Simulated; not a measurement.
Ir4+, 73 electrons, occupied as [Kr] 4d10 4f14 5s1.75 5p6 5d5 6d0.25 (fractional occupations, a model configuration). Method: Dirac Kohn-Sham, revPBE, spin-unpolarised, spherical densities, point nucleus; open shells fill j = l - 1/2 first; computed with a radial shooting solver on a logarithmic mesh with Libxc functionals.

Unscreened Slater integrals over Kohn-Sham orbitals (hartree). Large and small components are both included. Empty in this configuration: 6s1/2.

\begin{tabular}{lr}
integral & value \\ \hline
F0(6d3/2,6d3/2) & 0.24761 \\
F2(6d3/2,6d3/2) & 0.13462 \\
F0(6d3/2,5d5/2) & 0.31076 \\
F2(6d3/2,5d5/2) & 0.084711 \\
G2(6d3/2,5d5/2) & 0.026206 \\
G4(6d3/2,5d5/2) & 0.022097 \\
F0(6d3/2,5d3/2) & 0.31183 \\
F2(6d3/2,5d3/2) & 0.083073 \\
G0(6d3/2,5d3/2) & 0.019885 \\
G2(6d3/2,5d3/2) & 0.026233 \\
F0(6d3/2,5p3/2) & 0.32085 \\
F2(6d3/2,5p3/2) & 0.069810 \\
G1(6d3/2,5p3/2) & 0.036481 \\
G3(6d3/2,5p3/2) & 0.026684 \\
F0(6d3/2,6s1/2) & 0.29008 \\
G2(6d3/2,6s1/2) & 0.067069 \\
F0(5d5/2,5d5/2) & 0.60861 \\
F2(5d5/2,5d5/2) & 0.32201 \\
F4(5d5/2,5d5/2) & 0.21542 \\
F0(5d5/2,5d3/2) & 0.61622 \\
F2(5d5/2,5d3/2) & 0.32575 \\
G2(5d5/2,5d3/2) & 0.32538 \\
G4(5d5/2,5d3/2) & 0.21770 \\
F0(5d5/2,5p3/2) & 0.67945 \\
F2(5d5/2,5p3/2) & 0.34511 \\
G1(5d5/2,5p3/2) & 0.42030 \\
G3(5d5/2,5p3/2) & 0.26173 \\
F0(5d5/2,6s1/2) & 0.45942 \\
G2(5d5/2,6s1/2) & 0.11246 \\
F0(5d3/2,5d3/2) & 0.62420 \\
F2(5d3/2,5d3/2) & 0.33007 \\
F0(5d3/2,5p3/2) & 0.69081 \\
F2(5d3/2,5p3/2) & 0.35457 \\
G1(5d3/2,5p3/2) & 0.43777 \\
G3(5d3/2,5p3/2) & 0.27257 \\
F0(5d3/2,6s1/2) & 0.46203 \\
G2(5d3/2,6s1/2) & 0.10548 \\
F0(5p3/2,5p3/2) & 0.78948 \\
F2(5p3/2,5p3/2) & 0.42736 \\
F0(5p3/2,6s1/2) & 0.48269 \\
G1(5p3/2,6s1/2) & 0.046960 \\
F0(6s1/2,6s1/2) & 0.39832 \\
\end{tabular}

The run behind this took 0.27 s of wall time on one thread (processor not recorded).
